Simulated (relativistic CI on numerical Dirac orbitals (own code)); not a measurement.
**Calculated levels, Ra I**

Calculated at this level of theory: Dirac-Coulomb-Breit CI, orbitals from a KLI potential per configuration, QED by a radiative potential, valence Slater integrals scaled by 0.85, configuration energies shifted to the measured levels that pair with them (semi-empirical) (own radial code, finite nucleus).

Configurations in the expansion (outside the closed core [Rn]): 7s2, 7s 7p, 7s 6d, 7s 8s, 6d 7p, 7s 8p, 6d2, 7p2, 7s 7d, 7s 9s, 7s 5f, 7s 9p, 7s 8d, 7s 6f, 7s 5g, 7s 9d, 6d 7d, 7d2, 7s 7f, 6d 8s, 7p 7d. Levels of other configurations are missing.

```
No.  Configuration  Term  J  E (cm⁻¹)    %  Next component (%)  Landé g
  1            7s2    1S  0       0.0   95            3 7p2 1S         
  2          7s 7p   3P°  0   13092.0   98         1 6d 7p 3P°         
  3          7s 7p   3P°  1   13986.0   95               2 1P°    1.484
  4          7s 6d    3D  1   14018.8  100                        0.499
  5          7s 6d    3D  2   14111.6   99                        1.166
  6          7s 6d    3D  3   14275.6  100                        1.334
  7          7s 7p   3P°  2   16192.1   97         2 6d 7p 3P°    1.501
  8          7s 6d    1D  2   16963.8   87            7 7p2 1D    1.002
  9          7s 7p   1P°  1   20770.5   78        16 6d 7p 1P°    1.014
 10          7s 8s    3S  1   26754.1   99                        2.000
 11          7s 8s    1S  0   27623.1   87            6 7p2 1S         
 12          6d 7p   3F°  2   28741.9   77              21 1D°    0.744
 13           7p2‡    3P  0   29486.8   41           39 6d2 3P         
 14          6d 7p   3F°  3   30218.1   96               2 3D°    1.089
 15           6d2‡    1D  2   30677.7   44           18 7p2 1D    1.089
 16           6d2‡    3P  1   30706.2   59           40 7p2 3P    1.502
 17          6d 7p   1D°  2   30818.0   70              19 3F°    0.981
 18           6d2‡    3F  2   30842.2   95                2 1D    0.692
 19           6d2‡    3F  3   30917.5  100                        1.084
 20           6d2‡    3F  4   31100.1   99          1 6d 7d 3F    1.250
 21          7s 8p   3P°  0   31315.5   94         4 6d 7p 3P°         
 22          7s 8p   3P°  1   31316.0   69              19 1P°    1.368
 23          6d 7p   3F°  4   31723.2   98         1 7s 5f 3F°    1.251
 24          7s 8p   3P°  2   31874.8   86         6 6d 7p 3P°    1.470
 25           6d2‡    3P  2   31896.4   50           20 7p2 3P    1.353
 26          7s 8p   1P°  1   32068.4   55              25 3P°    1.069
 27         7s 7d‡    3D  1   32485.6  100                        0.501
 28         7s 7d‡    3D  2   32547.1   93                2 1D    1.170
 29         7s 7d‡    3D  3   32682.7  100                        1.334
 30          6d 7p   3D°  1   32963.8   84        13 7s 8p 1P°    0.583
 31         7s 7d‡    1D  2   33022.4   64           18 6d2 1D    1.031
 32          6d 7p   3D°  2   33098.4   90               4 3P°    1.179
 33           6d2‡    1S  0   33369.1   34           21 7p2 1S         
 34          6d 7p   3D°  3   33773.3   94               3 3F°    1.317
 35          6d 7p   3P°  2   34605.2   81         7 7s 8p 3P°    1.462
 36          6d 7p   3P°  1   34698.3   89         5 7s 8p 3P°    1.479
 37          6d 7p   3P°  0   34723.5   91         5 7s 8p 3P°         
 38         7s 5f‡   1F°  3   34933.7   77        18 6d 7p 1F°    1.009
 39         7s 9s‡    3S  1   35090.1  100                        2.001
 40           6d2‡    1G  4   35201.8   99          1 6d 7d 1G    1.000
 41         7s 5f‡   3F°  4   35614.1   98         1 6d 7p 3F°    1.251
 42         7s 5f‡   3F°  3   35624.3   98         1 6d 7p 3F°    1.083
 43         7s 5f‡   3F°  2   35629.9   98         1 6d 7p 3F°    0.666
 44         7s 9s‡    1S  0   36063.8   79            8 6d2 1S         
 45         7s 9p‡   1P°  1   36865.6   74              18 3P°    1.099
```

Energies count from the lowest computed level; ° marks odd parity. ‡ marks configurations that were not tied to measured data.

The mean weight of the leading LS term, summed over parents, in these 45 levels is 85 %, and that of the leading jj configuration (from the same eigenvectors) 75 %.

Configurations whose levels could be paired with our table of measured levels were shifted onto them, all but the ground configuration, by the median error of their levels; single terms can still be off by 1,000 to 2,000 cm⁻¹ or more, and rates follow the energies as ν³ (E1, M1) or ν⁵ (E2). The others borrow a shift and can be off by several thousand cm⁻¹ or more. The fine structure of a lone outer electron comes out too small, for d and f at times inverted, and misplaced configurations move strength between like terms. 16 of the 16 excited levels that our extract of the measured tables holds in this range could be paired (the sources list more); they are missed by 223 cm⁻¹ on average and 704 at most, after the shifts were fitted to these levels, and levels without a partner can miss by more.

LS names give the leading component of a level, which can be under half, so a name can repeat, a term be missing and a line seem to break the LS rules.

Timing: the run behind this took 2.9 s (wall time) on one thread (processor not recorded).
